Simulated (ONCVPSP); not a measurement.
# chlorine: ONCV pseudisation with LDA (Perdew-Wang 92), non-relativistic reference atom.

| Item | Value |
| --- | --- |
| Element | chlorine |
| Generator | ONCVPSP 4.0.1 |
| Type | optimised norm-conserving Vanderbilt (ONCV) |
| Functional | LDA (Perdew-Wang 92) |
| Relativity | non-relativistic |
| Frozen core | [Ne] |
| Valence charge | 7 |
| Reference configuration | 3s2 3p5 |
| Partial waves | 3s: rc 1.00 bohr, ncon 4, nbas 7, qcut 8.3 1/bohr, 2 projectors, debl 0.5 Ha; 3p: rc 1.45 bohr, ncon 4, nbas 8, qcut 6.7 1/bohr, 2 projectors, debl 3.2 Ha; d scattering state at 0.39 Ha: rc 1.35 bohr, ncon 4, nbas 8, qcut 6.5 1/bohr, 2 projectors, debl 3 Ha |
| Local potential | polynomial inside 0.90 bohr (lpopt 1, dvloc0 0 Ha) |
| Core correction | Teter function, fcfact 4.75, rcfact 1.65 |

Question: Does this generation succeed?

Answer: No. ONCVPSP 4.0.1 stopped with "optimize: ERROR ps0norm > uunorm, code will stop": the continuity conditions at rc already need more norm inside rc than the all-electron wave has, so norm conservation cannot be met. It happened in the s channel.

The ONCVPSP run behind this lasted 0.23 s of wall time on one thread (processor not recorded).
